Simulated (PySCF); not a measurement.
## Computed structure and properties of [Ta(NCO)4]+

System: [Ta(NCO)4]+ (singlet); start: template (Td). Method: PySCF 2.14.0, RKS BP86, Ta def2-SVP with ECP60, N def2-SVP, C def2-SVP, O def2-SVP; non-relativistic Hamiltonian with scalar-relativistic core potentials where named; density fitting; no spin-orbit coupling.

Input of the relaxation:

```python
mol = gto.M(atom='''
Ta     0.00000    -0.00000     0.00000
N      1.14730     1.14730     1.14730
C      1.84010     1.84010     1.84010
O      2.52720     2.52720     2.52720
N     -1.14730    -1.14730     1.14730
C     -1.84010    -1.84010     1.84010
O     -2.52720    -2.52720     2.52720
N      1.14730    -1.14730    -1.14730
C      1.84010    -1.84010    -1.84010
O      2.52720    -2.52720    -2.52720
N     -1.14730     1.14730    -1.14730
C     -1.84010     1.84010    -1.84010
O     -2.52720     2.52720    -2.52720''',
    basis={'Ta': 'def2-SVP', 'N': 'def2-SVP', 'C': 'def2-SVP', 'O': 'def2-SVP'},
    ecp={'Ta': 'def2-SVP'},
    charge=1, spin=0)
mf = dft.RKS(mol, xc='B88,P86')
mf.grids.atom_grid = (50, 194)
mf = mf.density_fit()  # fitting sets: Ta def2-universal-JKFIT, N def2-universal-JKFIT, C def2-universal-JKFIT, O def2-universal-JKFIT
mf.conv_tol = 1e-08; mf.max_cycle = 55
mf.kernel(dm0)  # dm0: converged density of the start geometry
# quasi-Newton relaxation in Cartesian coordinates to a largest gradient under 0.00045 Eh/bohr, steps kept in the point group
```

Run from Python with OMP_NUM_THREADS=4; the lines above give its settings. Where DIIS fails, smearing, a level shift and second-order steps follow.
It took 37 s on 4 threads of Arm Neoverse V2 (shared host), from the converged density of the start.

Course of the relaxation:

```
step  energy above end (eV)  largest force component within the symmetry (eV/Å)
   0                 0.5061                                               3.029
   1                 0.1605                                               2.055
   2                 0.0130                                               0.319
   3                 0.0059                                               0.278
   4                 0.0000                                               0.005
```

Relaxed geometry (Td):

```xyz
13

Ta    0.0000    0.0000    0.0000
N     1.1146    1.1146    1.1146
C     1.8288    1.8288    1.8288
O     2.5012    2.5012    2.5012
N    -1.1146   -1.1146    1.1146
C    -1.8288   -1.8288    1.8288
O    -2.5012   -2.5012    2.5012
N     1.1146   -1.1146   -1.1146
C     1.8288   -1.8288   -1.8288
O     2.5012   -2.5012   -2.5012
N    -1.1146    1.1146   -1.1146
C    -1.8288    1.8288   -1.8288
O    -2.5012    2.5012   -2.5012
```

| contact | Å |
| --- | --- |
| Ta1–N2 (NCO) | 1.931 |
| Ta1–N5 (NCO) | 1.931 |
| Ta1–N8 (NCO) | 1.931 |
| Ta1–N11 (NCO) | 1.931 |

On the finer grid (75, 302):

The HOMO is -12.25 eV, the LUMO is -8.41 eV and the dipole about the centre of mass is 0.00 D. The set of Mulliken populations of Ta1 outside the core potential is s 2.44, p 6.26, d 2.84, f 0.15. The D3(BJ) dispersion energy (not in the energies) is -0.703 eV.

```csv
atom,Mulliken (e),Löwdin (e),spin (e)
Ta1,1.31,0.47,0.00
N2,-0.29,-0.14,0.00
C3,0.17,0.20,0.00
O4,0.04,0.07,0.00
N5,-0.29,-0.14,0.00
C6,0.17,0.20,0.00
O7,0.04,0.07,0.00
N8,-0.29,-0.14,0.00
C9,0.17,0.20,0.00
O10,0.04,0.07,0.00
N11,-0.29,-0.14,0.00
C12,0.17,0.20,0.00
O13,0.04,0.07,0.00
```

On the grid (50, 194), as all that follows. Harmonic modes: a minimum within the noise of the softest modes; lowest 57 cm⁻¹ (negative: unstable), highest 2361 cm⁻¹, zero-point energy 1.446 eV.

Taking off one NCO (charge -1, singlet; the rest: singlet) in vacuum, both parts rigid, costs 15.49 eV; the small basis without counterpoise inflates it. Most of it is the attraction of opposite charges; other ways to part are cheaper, and one spin state was tried for the rest.

Rigid scan of NCO along the line from its metal, all other atoms held (where the atom bridges, its other bond changes as well):

distance to N2 (Å), energy (eV) and a bar:
```
     1.63      2.070 ###############
     1.73      0.780 #####
     1.83      0.167 #
     1.93      0.000 
     2.03      0.119 #
     2.13      0.417 ###
     2.33      1.277 #########
     2.63      2.700 ###################
     3.03      4.266 ##############################
```

One start shape was tried, so this needn't be the lowest isomer.

No other spin state of this charge was computed.
